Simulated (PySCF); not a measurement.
**Md (mendelevium, neutral) across methods**

[Rn] 5f13 7s2, 2F determinant. Calculation: PySCF 2.14, in cc-pVDZ-X2C (9s8p6d4f1g, 100 functions); scalar relativity by spin-free X2C-1e.

| method | E (hartree) | mean ε 5f β (eV) | mean ε 7s α (eV) | mean ε 7s β (eV) | Σ⟨r²⟩ (bohr²) | ⟨S²⟩ |
| --- | --- | --- | --- | --- | --- | --- |
| r2SCAN | -35645.49 | -5.025 | -4.159 | -4.114 | 87.06 | 0.752 |
| LDA | -35626.51 | -5.001 | -4.286 | -4.246 | 85.42 | 0.751 |
| PBE0 | -35645.84 | -7.031 | -4.624 | -4.586 | 86.78 | 0.751 |
| PBE | -35647.20 | -4.843 | -4.079 | -4.038 | 86.33 | 0.751 |
| UHF | -35635.31431 | -12.821 | -5.573 | -5.540 | 90.58 | 0.752 |

Spin-orbit coupling, absent here, splits the open shell strongly.
